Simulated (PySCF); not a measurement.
The PySCF input:
```python
from pyscf import gto, scf, dft

mol = gto.M(
    atom='''
Cl   -1.47561963   -1.37868741   -0.28744895
Ge    0.00218824    0.01532854    0.53081660
Cl   -0.45053478    1.95127180   -0.38783493
Cl    1.92203537   -0.60143812   -0.32390030
''',
    basis='6-31g*',
    spin=1,
    verbose=4,
)

mf = dft.UKS(mol)
mf.xc = 'blyp'
mf = mf.density_fit(auxbasis='def2-universal-jkfit')
mf.kernel()
```

Task: What HOMO energy does DF-BLYP/6-31G* (PySCF) give?

Result: -6.58 eV

Task: Give the dipole moment at the level DF-BLYP/6-31G*.

Result: 1.40 D

These values belong to the state on which the SCF converged, which isn't shown to be the lowest.
